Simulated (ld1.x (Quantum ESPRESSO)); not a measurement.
Building the ultrasoft potential for germanium (PBE, scalar-relativistic).

ld1.x (Quantum ESPRESSO) 7.5 was run on this input:

```
&input
   title='Ge', zed=32., rel=1, dft='PBE', iswitch=3,
   config='[Ar] 3d10 4s2 4p0',
   nld=3, rlderiv=2.00, eminld=-6.0, emaxld=5.0, deld=0.02
 /
 &inputp
   pseudotype=3, tm=.true., lloc=-1, rcloc=0.95,
   nlcc=.true., new_core_ps=.true., rcore=0.80,
   file_pseudopw='Ge.UPF', file_wfcaegen='ae.wfc', file_wfcncgen='nc.wfc', file_beta='beta', file_chi='chi', file_wfcusgen='us.wfc'
 /
6
4S  1  0   2.00   0.00  1.45  1.85  0.0
4S  1  0   0.00   0.65  1.45  1.85  0.0
4P  2  1   0.00   0.00  1.45  1.55  0.0
4P  2  1   0.00  -0.60  1.45  1.55  0.0
3D  3  2  10.00   0.00  0.65  0.80  0.0
3D  3  2   0.00  -2.65  0.65  0.80  0.0
 &test
   configts(1)='3d10 4s2 4p0'
 /
```

Command:

```bash
ld1.x < Ge.in > Ge.out
```

Resulting log (shortened: banner, matrices, multipoles, cross overlaps and the repeated all-electron block are left out):

```
Program LD1 v.7.5
     --------------------------- All-electron run ----------------------------

     Ge
     scalar relativistic calculation

     atomic number is 32.00
     dft =PBE   lsd =0 sic =0 latt =0  beta=0.20 tr2=1.0E-14
     Exchange-correlation= PBE
                           (   1   4   3   4   0   0   0)
     mesh =1207 r(mesh) = 100.41023 a.u. xmin = -7.00 dx = 0.01250
     1 Ry =  13.60569312 eV, c = 137.03599908

     n l     nl                  e(Ry)          e(Ha)          e(eV)
     1 0     1S 1( 2.00)      -807.1191      -403.5596    -10981.4155
     2 0     2S 1( 2.00)      -102.2947       -51.1473     -1391.7899
     2 1     2P 1( 6.00)       -89.5755       -44.7878     -1218.7370
     3 0     3S 1( 2.00)       -13.8503        -6.9251      -188.4427
     3 1     3P 1( 6.00)        -9.9644        -4.9822      -135.5722
     3 2     3D 1(10.00)        -3.6157        -1.8078       -49.1941
     4 0     4S 1( 2.00)        -2.1498        -1.0749       -29.2490
     4 1     4P 1( 0.00)        -1.4557        -0.7279       -19.8060

     final scf error:  5.5E-15 reached in  37 iterations

     Etot =   -4195.988126 Ry,   -2097.994063 Ha,  -57089.326796 eV

     Ekin =    4272.100700 Ry,    2136.050350 Ha,   58124.891112 eV
     Encl =  -10069.298069 Ry,   -5034.649034 Ha, -136999.779490 eV
     Eh   =    1759.247521 Ry,     879.623760 Ha,   23935.781897 eV
     Exc  =    -158.038278 Ry,     -79.019139 Ha,   -2150.220315 eV

     normalization and overlap integrals

     s(1S/1S) =  1.000000  <r> =   0.0470  <r2> =    0.0030  r(max) =   0.0309
     s(2S/2S) =  1.000000  <r> =   0.2100  <r2> =    0.0520  r(max) =   0.1754
     s(2P/2P) =  1.000000  <r> =   0.1837  <r2> =    0.0414  r(max) =   0.1418
     s(3S/3S) =  1.000000  <r> =   0.6242  <r2> =    0.4494  r(max) =   0.5402
     s(3P/3P) =  1.000000  <r> =   0.6469  <r2> =    0.4926  r(max) =   0.5402
     s(3D/3D) =  1.000000  <r> =   0.7316  <r2> =    0.6832  r(max) =   0.5012
     s(4S/4S) =  1.000000  <r> =   1.9415  <r2> =    4.2902  r(max) =   1.6641
     s(4P/4P) =  1.000000  <r> =   2.3327  <r2> =    6.2352  r(max) =   1.9823

     ------------------------ End of All-electron run ------------------------

     --------------------- Generating US pseudopotential ---------------------

      Generating local potential from pseudized AE potential:
      Matching radius rcloc =   0.9500

      Local pseudo, rcloc= 0.960 Estimated cut-off energy=    26.03 Ry

      Computing core charge for nlcc:

       r > 0.81 : true rho core
      Core charge pseudized with two Bessel functions
      Integrated core pseudo-charge :  10.47

      Wfc   4S  rcut= 1.432  Using Troullier-Martins method
      Wfc-us  4S rcutus= 1.839  Estimated cut-off energy=    13.61 Ry

      Wfc   4S  rcut= 1.432  Using Troullier-Martins method
      Wfc-us  4S rcutus= 1.839  Estimated cut-off energy=    20.14 Ry

      Wfc   4P  rcut= 1.432  Using Troullier-Martins method
      Wfc-us  4P rcutus= 1.544  Estimated cut-off energy=    29.68 Ry

      Wfc   4P  rcut= 1.432  Using Troullier-Martins method
      Wfc-us  4P rcutus= 1.544  Estimated cut-off energy=    30.67 Ry

      Wfc   3D  rcut= 0.644  Using Troullier-Martins method
      Wfc-us  3D rcutus= 0.806  Estimated cut-off energy=   176.46 Ry

      Wfc   3D  rcut= 0.644  Using Troullier-Martins method
      Wfc-us  3D rcutus= 0.806  Estimated cut-off energy=   180.75 Ry

     ------------------- End of pseudopotential generation -------------------

     Computing logarithmic derivative in   1.99478
     Computing logarithmic derivative in   1.99478
     Computing the partial wave expansion
     R is outside the sphere for l=    0 j= 0.00
     R is outside the sphere for l=    0 j= 0.00
     R is outside the sphere for l=    1 j= 0.00
     R is outside the sphere for l=    1 j= 0.00
     R is outside the sphere for l=    2 j= 0.00
     R is outside the sphere for l=    2 j= 0.00

     ---------------------- Testing the pseudopotential ----------------------

     Ge
     scalar relativistic calculation

     atomic number is 32.00   valence charge is 14.00
     dft =PBE   lsd =0 sic =0 latt =0  beta=0.20 tr2=1.0E-14
     mesh =1207 r(mesh) = 100.41023 xmin = -7.00 dx = 0.01250

     n l     nl             e AE (Ry)        e PS (Ry)    De AE-PS (Ry)
     3 2     3D   1(10.00)       -3.61570       -3.61572        0.00003
     1 0     4S   1( 2.00)       -2.14976       -2.14977        0.00000
     2 1     4P   1( 0.00)       -1.45571       -1.45571       -0.00000

     eps = 7.0E-16  iter =  4

     Etot =   -4195.988126 Ry,   -2097.994063 Ha,  -57089.326796 eV
     Etotps =  -215.237767 Ry,    -107.618884 Ha,   -2928.459013 eV

     Ekin =     159.415467 Ry,      79.707734 Ha,    2168.957927 eV
     Encl =    -467.144016 Ry,    -233.572008 Ha,   -6355.818127 eV
     Ehrt =     150.950160 Ry,      75.475080 Ha,    2053.781552 eV
     Ecxc =     -59.965520 Ry,     -29.982760 Ha,    -815.872460 eV
     (Ecc =     -27.100009 Ry,     -13.550005 Ha,    -368.714407 eV)
     Epseu=       1.506141 Ry,       0.753071 Ha,      20.492096 eV

     ---------------------- End of pseudopotential test ----------------------
```

Note: ghost states, extra bound levels that the all-electron valence spectrum of the same l lacks: p at -192.1 eV, s at -184.7 eV. A true bound ghost makes a file unfit for plane-wave use.

Generation and configuration tests took about 3.7 s on one core of a shared server CPU.

Transferability test of the new file with ld1.x, input:

```
&input
   title='Ge', zed=32., rel=1, dft='PBE', iswitch=2,
   config='[Ar] 3d10 4s2 4p0'
 /
 &test
   file_pseudo='Ge.UPF', nconf=8,
   configts(1)='3d10 4s2 4p0',
   configts(2)='3d10 4s2 4p2',
   configts(3)='3d10 4s2 4p1',
   configts(4)='3d10 4s1 4p0',
   configts(5)='3d10 4s0 4p0',
   configts(6)='3d9 4s2 4p3',
   configts(7)='3d10 4s1 4p3',
   configts(8)='3d10 4s2 4p2.3'
 /
```

```bash
ld1.x < Ge.test.in > Ge.test.out
```

Pseudopotential blocks of its output, shortened (energy terms left out):

```
     ---------------------- Testing the pseudopotential ----------------------

     n l     nl             e AE (Ry)        e PS (Ry)    De AE-PS (Ry)
     3 2     3D   1(10.00)       -3.61570       -3.61572        0.00003
     1 0     4S   1( 2.00)       -2.14976       -2.14977        0.00000
     2 1     4P   1( 0.00)       -1.45571       -1.45571       -0.00000

     eps = 7.0E-16  iter =  4

     Etot =   -4195.988126 Ry,   -2097.994063 Ha,  -57089.326796 eV
     Etotps =  -215.237767 Ry,    -107.618884 Ha,   -2928.459013 eV

     ---------------------- End of pseudopotential test ----------------------

          ---------------------- Testing the pseudopotential ----------------------

     n l     nl             e AE (Ry)        e PS (Ry)    De AE-PS (Ry)
     3 2     3D   1(10.00)       -2.15431       -2.16062        0.00631  !
     1 0     4S   1( 2.00)       -0.86222       -0.86196       -0.00026
     2 1     4P   1( 2.00)       -0.28630       -0.28628       -0.00002

     eps = 3.9E-15  iter = 15

     Etot =   -4197.669992 Ry,   -2098.834996 Ha,  -57112.209742 eV
     Etotps =  -216.919728 Ry,    -108.459864 Ha,   -2951.343249 eV
     dEtot_ae =      -1.681865 Ry
     dEtot_ps =      -1.681960 Ry,   Delta E=       0.000095 Ry

     ---------------------- End of pseudopotential test ----------------------

          ---------------------- Testing the pseudopotential ----------------------

     n l     nl             e AE (Ry)        e PS (Ry)    De AE-PS (Ry)
     3 2     3D   1(10.00)       -2.81637       -2.82063        0.00426
     1 0     4S   1( 2.00)       -1.45956       -1.45927       -0.00029
     2 1     4P   1( 1.00)       -0.82628       -0.82618       -0.00010

     eps = 6.9E-15  iter = 10

     Etot =   -4197.122869 Ry,   -2098.561434 Ha,  -57104.765750 eV
     Etotps =  -216.372591 Ry,    -108.186295 Ha,   -2943.899068 eV
     dEtot_ae =      -1.134742 Ry
     dEtot_ps =      -1.134823 Ry,   Delta E=       0.000081 Ry

     ---------------------- End of pseudopotential test ----------------------

          ---------------------- Testing the pseudopotential ----------------------

     n l     nl             e AE (Ry)        e PS (Ry)    De AE-PS (Ry)
     3 2     3D   1(10.00)       -4.63739       -4.62945       -0.00794  !
     1 0     4S   1( 1.00)       -2.97339       -2.97511        0.00172
     2 1     4P   1( 0.00)       -2.20993       -2.21106        0.00112

     eps = 8.0E-15  iter =  9

     Etot =   -4193.431031 Ry,   -2096.715516 Ha,  -57054.535744 eV
     Etotps =  -212.679600 Ry,    -106.339800 Ha,   -2893.653366 eV
     dEtot_ae =       2.557095 Ry
     dEtot_ps =       2.558168 Ry,   Delta E=      -0.001073 Ry

     ---------------------- End of pseudopotential test ----------------------

          ---------------------- Testing the pseudopotential ----------------------

     n l     nl             e AE (Ry)        e PS (Ry)    De AE-PS (Ry)
     3 2     3D   1(10.00)       -5.73553       -5.71866       -0.01686  !
     1 0     4S   1( 0.00)       -3.84393       -3.84876        0.00483
     2 1     4P   1( 0.00)       -3.00875       -3.01244        0.00369

     eps = 8.7E-17  iter =  7

     Etot =   -4190.024885 Ry,   -2095.012443 Ha,  -57008.192764 eV
     Etotps =  -209.269954 Ry,    -104.634977 Ha,   -2847.262769 eV
     dEtot_ae =       5.963241 Ry
     dEtot_ps =       5.967814 Ry,   Delta E=      -0.004572 Ry

     ---------------------- End of pseudopotential test ----------------------
```

The test run then stopped with an error in chargeps: “negative rho”.
